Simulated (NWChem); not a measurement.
```json
[
 {"": "A", "SMILES": "C[Si]C", "formula": "C2H6Si, singlet", "geometry optimised at": "PBE0/def2-SVP"},
 {"": "B", "SMILES": "[SiH3][Si]F", "formula": "Si2H3F, singlet", "geometry optimised at": "PBE-D3(BJ)/def2-SVP"},
 {"": "C", "SMILES": "C#C[SiH2]N", "formula": "C2H5NSi", "geometry optimised at": "PBE0/def2-SVP"},
 {"": "D", "SMILES": "[F][AlH][F]", "formula": "AlHF2", "geometry optimised at": "PBE0/def2-SVP"}
]
```

Question: Rank by static isotropic polarisability, lowest first, as NWChem gives it at B3LYP/6-31+G*. Flexible species stand in one conformer each, which need not be the lowest.

Answer: D (21.3 bohr³), C (52.6 bohr³), A (58.8 bohr³), B (61.3 bohr³)
